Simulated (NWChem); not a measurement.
```csv
,SMILES,formula,geometry optimised at
A,[F][Pb][Cl],"PbClF, singlet",PBE0/def2-SVP
B,[NH2][Hf]([NH2])([F])[F],HfN2H4F2,PBE0/def2-SVP
C,[SiH2](N)[SiH2]N,Si2N2H8,PBE0/def2-SVP
D,F[Si]Br,"SiBrF, singlet",B3LYP/6-31G* (spherical d)
```

### Question
Rank by dipole moment, lowest first, as NWChem gives it at TPSSh/def2-SVP; def2 core potentials past Kr. Flexible species stand in one conformer each, which need not be the lowest.

### Answer
D (1.17 D), C (2.15 D), B (2.65 D), A (4.50 D)
